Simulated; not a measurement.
`[F][Al]1[CH2][O]1` + NH₃ → `[NH2][Al]1[CH2][O]1` + H–F at 298.15 K and 1 bar (ligand exchange at the Al–F bond).

Gas-phase electronic energies from the program, PBE0-D4/def2-TZVP geometries. CCSD(T)/CBS is the MP2 limit (def2-TZVPP, def2-QZVPP) plus CCSD(T) − MP2 in def2-TZVPP, frozen cores. This one scheme is used for every species. One conformer a species, not always the lowest.

```
              species  CCSD(T)/CBS energy (Eh)  H − E (kJ/mol)  S (J/(mol·K))
  `[F][Al]1[CH2][O]1`               -456.27782            99.1          289.0
                  NH₃                -56.50880           100.5          192.4
`[NH2][Al]1[CH2][O]1`               -412.35914           162.1          303.5
                  H–F               -100.39570            33.5          173.6
```

H − E and S are ideal-gas, rigid-rotor, harmonic terms from PBE0-D4/def2-TZVP, for one conformer and one mirror image of each species. 1 Eh = 2625.50 kJ/mol, R = 8.31446 J/(mol·K).

Q: By hand: ΔE, ΔH, ΔS and ΔG.

A: ΔE = (-412.35914) + (-100.39570) − (-456.27782) − (-56.50880) = 0.03178 Eh = 83.4 kJ/mol. Δ(H − E) = 162.1 + 33.5 − 99.1 − 100.5 = -4.0, so ΔH = 79.4 kJ/mol. ΔS = 303.5 + 173.6 − 289.0 − 192.4 = -4.3 J/(mol·K). ΔG = 79.4 − 298.15 × (-4.3)/1000 = 80.7 kJ/mol.

Q: By hand: the equilibrium constant, and the temperature at which ΔG would vanish if ΔH and ΔS stayed fixed.

A: log₁₀ K = −ΔG/(RT ln 10) = -14.1. ΔH and −TΔS have one sign here, so there is no such temperature.

The number of gas molecules stays the same, so ΔS is small and ΔH decides. A doubt of 5 kJ/mol in ΔE shifts log₁₀ K by 0.9 here. Other conformers and mirror images would add mixing entropy, several J/(mol·K) or more a flexible species. These are equilibria of isolated gas molecules and say nothing of rates. Largest T1 diagnostic: 0.015 (customary marks: 0.02 for closed shells, 0.045 for open ones).

ΔS is within the doubt of such terms, so its sign, and with it that verdict, could turn.

Wall-clock times of runs on species here (2 to 8 atoms): PBE0-D4/def2-TZVPP single point (4 runs), 0.15 to 2.9 s each; CCSD(T)/def2-QZVPP single point (2 runs), 0.75 to 10 s each; PBE0-D4/def2-TZVP relaxation (4 runs), 0.76 to 30 s each; CCSD(T)/def2-TZVPP single point (4 runs), 0.25 to 52 s each; MP2/def2-QZVPP single point (2 runs), 7.5 to 16 s each; PBE0-D4/def2-TZVP vibrational analysis (4 runs), 1.2 to 96 s each. They ran on 2 threads of various AMD EPYC and Arm Neoverse processors (where recorded). Some hosts were shared with other jobs. The program was a development build.
